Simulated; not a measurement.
```yaml
crystal:
  periodic: [false, false, false]
  atoms:
    - {symbol: S, position_ang: [-0.732451, 1.110339, -1.169872]}
    - {symbol: Ga, position_ang: [0.180274, 0.595986, -0.062680]}
    - {symbol: C, position_ang: [0.629239, -0.567857, -0.273248]}
    - {symbol: Sb, position_ang: [-0.343621, -1.471593, 0.369519]}
    - {symbol: H, position_ang: [-0.808090, 1.775296, -0.585719]}
    - {symbol: H, position_ang: [0.358677, 1.268357, 0.839884]}
    - {symbol: H, position_ang: [0.520463, -0.767534, -0.903805]}
    - {symbol: H, position_ang: [1.322255, -0.713942, -0.029879]}
    - {symbol: H, position_ang: [0.106157, -1.192080, 1.290898]}
    - {symbol: H, position_ang: [-1.184956, -0.617241, 0.557388]}
basis:
  gaussian: {orbitals: STO-3G, point_charges: [{charge: -1.00, position_ang: [4.769, 0.710, 0.590]}]}
hamiltonian: {xc: {name: wB97X}, pseudopotentials: {relativity: none}}
output: {forces: true}
```

```sh
$ dft run in.yaml --threads 4 --pin off --events-out ev --progress --plain --max-ram 10444MiB
```

Shortened log:

```
Functional definition: wB97X
717 factors; integrals over basis functions are off by at most 8.9e-5 eV
216 factors; integrals over basis functions are off by at most 6.1e-7 eV
mean field evaluation 1: about -233572.2372 eV, gradient 3.5e2 eV
mean field evaluation 2: about -233664.4814 eV, gradient 9.3e1 eV
mean field evaluation 4: about -233710.8045 eV, gradient 1.5e1 eV
mean field evaluation 8: about -233711.6284 eV, gradient 1.8e-1 eV
mean field evaluation 16: about -233711.6286 eV, gradient 2.9e-5 eV
mean field -233711.62857092 eV, -8588.7439345499 hartree, gradient 2.9e-5 eV, S^2 0.000000; 0 other end points of the search recorded, 0 dependent functions left out
reference -233711.62855316 eV, -8588.7439338972 hartree; 55, 55 occupied and 10, 10 virtual orbitals, 717 factors
Total energy: -233711.62855316 eV, -8588.7439338972 hartree
Atom 0 at    -0.732451     1.110339    -1.169872 Å, force   -20.679592   -19.170322   -61.952993 eV/Å
Atom 1 at     0.180274     0.595986    -0.062680 Å, force    13.362293    27.944783    28.230181 eV/Å
Atom 2 at     0.629239    -0.567857    -0.273248 Å, force    13.883820     3.903766    18.902761 eV/Å
Atom 3 at    -0.343621    -1.471593     0.369519 Å, force   -28.923281   -58.422355   -14.614558 eV/Å
Atom 4 at    -0.808090     1.775296    -0.585719 Å, force    -9.017091    41.068682    28.332152 eV/Å
Atom 5 at     0.358677     1.268357     0.839884 Å, force     2.331036     5.946993     9.044099 eV/Å
Atom 6 at     0.520463    -0.767534    -0.903805 Å, force    -3.565758   -16.648765   -57.942405 eV/Å
Atom 7 at     1.322255    -0.713942    -0.029879 Å, force    34.408914    -6.988511     9.922178 eV/Å
Atom 8 at     0.106157    -1.192080     1.290898 Å, force    16.242630     8.197420    35.693480 eV/Å
Atom 9 at    -1.184956    -0.617241     0.557388 Å, force   -18.026492    14.198305     4.396884 eV/Å
Dipole moment:     0.079456     0.062015     0.058408 e Å
```

In this input the geometry is squeezed to about two thirds of its size. The calculation finished and met its thresholds. The result belongs to that input, not to the molecule as meant.
